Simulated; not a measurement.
These are B3LYP-D3(BJ)/def2-TZVP // B3LYP-D3(BJ)/def2-SVP values and carry that method's errors. Isolated molecules, 0 K electronic values unless said otherwise. One relaxed conformer stands for a flexible species; it need not be the lowest. B3LYP has the VWN-RPA correlation part, as in Gaussian.

Reference species (SMILES): `[Ge]([OH])([OH])([CH](C)C)[OH]` (neutral, multiplicity 1).

```json
{
  "HOMO": "-7.76 eV",
  "LUMO": "-0.19 eV",
  "HOMO–LUMO gap": "7.58 eV",
  "vertical ionisation energy (Delta-SCF)": "9.78 eV"
}
```

After one change: the HOMO increases by 0.18 eV; the LUMO decreases by 0.03 eV; the vertical ionisation energy (Delta-SCF) falls by 0.26 eV.

Question: Which change was made? The new species is one of these.
(A) `[OH][Ge]([OH])([OH])[C](F)(F)F`
(B) `CCC[CH2][Ge]([OH])([OH])[OH]`
(C) `[OH][Ge]([OH])([OH])[CH2]C(F)(F)F`
(D) `C[C](C)(C)[Ge]([OH])([OH])[OH]`

Answer: D, `C[C](C)(C)[Ge]([OH])([OH])[OH]`
